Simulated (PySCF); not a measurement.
## Structure from 2D NMR

Compound of formula C$_{5}$H$_{15}$PSi$_{2}$. Correlations simulated from computed shifts and the bond graph:

HSQC (one-bond C–H):
| δH | δC |
| --- | --- |
| 2.01 | 32.7 |
| 1.34 | 10.4 |
| 1.25 | 32.7 |
| 1.21 | 10.4 |
| 1.01 | 17.7 |

COSY cross peaks (H two or three bonds apart, from the bond graph; peaks can be absent where the dihedral angle is near 90°):
| δH | δH |
| --- | --- |
| 4.25 | 3.42 |
| 4.25 | 1.34 |
| 4.25 | 1.21 |
| 2.01 | 1.34 |
| 2.01 | 1.25 |
| 2.01 | 1.21 |
| 1.34 | 1.25 |
| 1.34 | 1.21 |
| 1.25 | 1.21 |

HMBC (two and three bonds, from the bond graph):
| δH | δC |
| --- | --- |
| 4.25 | 32.7, 10.4 |
| 3.42 | 10.4 |
| 2.01 | 32.7, 17.7, 10.4 |
| 1.34 | 32.7, 10.4 |
| 1.25 | 32.7, 17.7, 10.4 |
| 1.21 | 32.7, 10.4 |
| 1.01 | 32.7 |

PySCF 2.14 calculation with geometry from GFN2-xTB and NMR shieldings at PBE0/pcSseg-1/GIAO; fast rotation and ring inversion assumed for equivalent nuclei, non-relativistic Hamiltonian, no solvent model, a single conformation.

Scale: ¹H, ¹³C against TMS (reference shieldings calculated alike).

Exchangeable hydrogens are left out of these lists.

Task: Which molecule is this?

Result: SMILES CP1CC[SiH]([SiH3])CC1.

Atoms are numbered as in `[CH3:1][P:2]1[CH2:3][CH2:4][SiH:5]([SiH3:6])[CH2:7][CH2:8]1`. Each H is labelled by its parent atom. Ha(C3), Ha(C4), Ha(C7), Ha(C8) are cis to Si6 on the ring; Hb(C3), Hb(C4), Hb(C7), Hb(C8) are trans to Si6 on the ring.

δC 32.7 is C3/C8, an sp3 CH2 bonded to P (δH 1.25, 2.01). δC 17.7 is C1, a methyl carbon bonded to P (δH 1.01). δC 10.4 is C4/C7, an sp3 CH2 bonded to Si (δH 1.21, 1.34). COSY links 4.25–3.42, 4.25–1.34, 4.25–1.21, 2.01–1.34, 2.01–1.25, 2.01–1.21.

This is the structure that produced the data.

Shifts are as computed. Against solution values, carbons near 30 ppm lie about +3 ppm off and those near 130 ppm about +5 ppm. Of 1211 compounds with measured shifts, 218 miss one by over three times the rms of a fit or turn the order of signals round; such compounds aren't used in these exercises.

The PBE0/pcSseg-1 NMR shielding run behind this (23 atoms in its input) needed 2.4 min of wall time on one thread (processor not recorded).
